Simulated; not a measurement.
`NCC[SiH2]N` + H–F → `N[SiH2]F` + `CCN`  (ligand exchange at the Si–C bond)

Program: an electronic-structure code. Geometries: PBE0-D4/def2-TZVP. ΔE: electronic, gas phase. CBS: MP2 limit from def2 TZ/QZ plus the TZ coupled-cluster correction, frozen cores. This one scheme is used for every species. Each species was taken in one conformer, which may not be the lowest.

`NCC[SiH2]N`:

Cartesian coordinates in Å:
```
N -0.010 -2.490 -0.580
C 0.414 -1.108 -0.394
C -0.516 -0.377 0.558
Si 0.011 1.379 0.960
N 0.106 2.477 -0.362
H 0.595 -2.965 -1.239
H -0.946 -2.517 -0.966
H 1.425 -1.127 0.028
H 0.480 -0.541 -1.337
H -1.530 -0.345 0.140
H -0.589 -0.938 1.498
H 1.371 1.329 1.567
H -0.968 1.938 1.932
H 0.882 2.452 -1.001
H -0.724 2.834 -0.805
```

H–F:

Cartesian coordinates in Å:
```
F -0.280 -0.361 -0.055
H 0.280 0.361 0.055
```

`N[SiH2]F`:

Cartesian coordinates in Å:
```
N 1.008 -0.253 -0.135
Si -0.627 0.184 -0.032
F -1.269 0.038 1.431
H 1.742 0.353 0.189
H 1.301 -1.216 -0.161
H -1.406 -0.721 -0.906
H -0.749 1.615 -0.386
```

`CCN`:

```xyz
10

C    -0.706    0.636    0.498
C     0.168   -0.582    0.240
N     0.973   -0.537   -0.969
H    -1.280    0.528    1.423
H    -1.416    0.788   -0.321
H    -0.098    1.541    0.585
H    -0.457   -1.480    0.191
H     0.845   -0.735    1.086
H     1.591    0.266   -0.951
H     0.380   -0.426   -1.783
```

```tsv
species	CCSD(T)/CBS(def2) energy (Eh)
`NCC[SiH2]N`	-480.63644
H–F	-100.39570
`N[SiH2]F`	-446.07709
`CCN`	-135.01652
```

(1) Work out ΔE.

Largest T1 diagnostic among the species: 0.011.

Answers

(1) ΔE = (-446.07709) + (-135.01652) − (-480.63644) − (-100.39570) = -0.06147 Eh = -161.4 kJ/mol.

The D4 term adds +11.2 kJ/mol with B3LYP and +6.5 kJ/mol with PBE0; it sums over pairs of atoms, weighted by their polarisabilities, and B3LYP, whose exchange is more repulsive, gets the larger term. In def2-TZVPP, CCSD(T) changes the Hartree–Fock value by +29.3 kJ/mol (the triples alone add +3.8 kJ/mol) and MP2 changes it by +30.3 kJ/mol.

B3LYP here is the variant with VWN-RPA as its local correlation; programs differ in this.

Wall times of runs on species here (2 to 15 atoms): PBE0-D4/def2-TZVPP single point (4 runs), 0.15 to 4 s each on 2 to 4 threads; PBE0-D4/def2-TZVP relaxation (4 runs), 0.76 to 37 s each on 2 to 4 threads; CCSD(T)/def2-TZVPP single point (4 runs), 0.25 s to 18 min each on 2 to 4 threads; PBE0-D4/def2-TZVP vibrational analysis (3 runs), 1.2 to 47 s each on 2 threads. The processor was Arm Neoverse V1 (where recorded). Some hosts were shared with other jobs. The program was a development build.
